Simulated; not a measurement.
Reaction (redistribution): `[SiH3]N[SiH2]S` + `C=C[SiH2][SnH3]` → `C=C[SiH2][SiH2]S` + `[SiH3][NH][SnH3]`

Gas-phase electronic energies from the program, PBE0-D4/def2-TZVP geometries. CBS: MP2 limit from def2 TZ/QZ plus the TZ coupled-cluster correction, frozen cores. DFT in def2-TZVPP. B3LYP here is the variant with VWN-RPA as its local correlation; programs differ in this. def2 core potentials past Kr. For Sn outer-core shells are correlated without core-valence functions, which leaves a few kJ/mol of doubt a bond. One conformer a species, not always the lowest.

```json
{"level": "PBE-D4", "ΔE (kJ/mol)": "83.3", "difference from CCSD(T)/CBS": "-4.1"}
{"level": "r2SCAN-D4", "ΔE (kJ/mol)": "89.0", "difference from CCSD(T)/CBS": "1.6"}
{"level": "PBE0-D4", "ΔE (kJ/mol)": "87.4", "difference from CCSD(T)/CBS": "0.0"}
{"level": "B2PLYP", "ΔE (kJ/mol)": "92.0", "difference from CCSD(T)/CBS": "4.6"}
{"level": "PBE", "ΔE (kJ/mol)": "86.1", "difference from CCSD(T)/CBS": "-1.3"}
{"level": "r2SCAN", "ΔE (kJ/mol)": "89.8", "difference from CCSD(T)/CBS": "2.4"}
{"level": "PBE0", "ΔE (kJ/mol)": "89.9", "difference from CCSD(T)/CBS": "2.5"}
{"level": "B3LYP", "ΔE (kJ/mol)": "93.8", "difference from CCSD(T)/CBS": "6.4"}
{"level": "MP2/def2-TZVPP", "ΔE (kJ/mol)": "90.7", "difference from CCSD(T)/CBS": "3.3"}
{"level": "SCS-MP2/def2-TZVPP", "ΔE (kJ/mol)": "89.0", "difference from CCSD(T)/CBS": "1.6"}
{"level": "CCSD/def2-TZVPP", "ΔE (kJ/mol)": "89.7", "difference from CCSD(T)/CBS": "2.3"}
{"level": "CCSD(T)/def2-TZVPP", "ΔE (kJ/mol)": "87.1", "difference from CCSD(T)/CBS": "-0.3"}
{"level": "HF/def2-QZVPP", "ΔE (kJ/mol)": "97.2", "difference from CCSD(T)/CBS": "9.8"}
{"level": "SCS-MP2/def2-QZVPP", "ΔE (kJ/mol)": "89.3", "difference from CCSD(T)/CBS": "1.9"}
{"level": "HF/CBS(def2)", "ΔE (kJ/mol)": "97.2", "difference from CCSD(T)/CBS": "9.8"}
{"level": "MP2/CBS(def2)", "ΔE (kJ/mol)": "91.1", "difference from CCSD(T)/CBS": "3.7"}
{"level": "CCSD(T)/CBS", "ΔE (kJ/mol)": "87.4", "difference from CCSD(T)/CBS": "0"}
```

Largest T1 diagnostic among the species: 0.013.

The D4 term adds −4.4 kJ/mol with B3LYP and −2.5 kJ/mol with PBE0; it sums over pairs of atoms, weighted by their polarisabilities, and B3LYP, whose exchange is more repulsive, gets the larger term. From PBE to PBE0 (25 % exact exchange), in def2-TZVPP and without D4, ΔE moves by +3.9 kJ/mol.

CCSD(T)/CBS has its own doubt, a few kJ/mol and more with outer-core shells, so smaller differences from it don't rank the levels.

Wall-clock times of runs on species here (10 to 13 atoms): PBE-D4/def2-TZVPP single point (4 runs), 1.9 to 3.9 s each on 2 to 4 threads; PBE0-D4/def2-TZVPP single point (4 runs), 2.3 to 5.5 s each on 2 to 4 threads; r2SCAN-D4/def2-TZVPP single point (4 runs), 2.7 to 8 s each on 2 to 4 threads; PBE0-D4/def2-TZVP relaxation (4 runs), 23 s to 1.9 min each on 2 to 4 threads; CCSD(T)/def2-TZVPP single point (4 runs), 64 s to 5 min each on 2 to 4 threads; PBE0-D4/def2-TZVP vibrational analysis, 3.2 min on 2 threads. They ran on various Arm Neoverse and Intel Xeon processors. The hosts were shared, and the program was a development build.
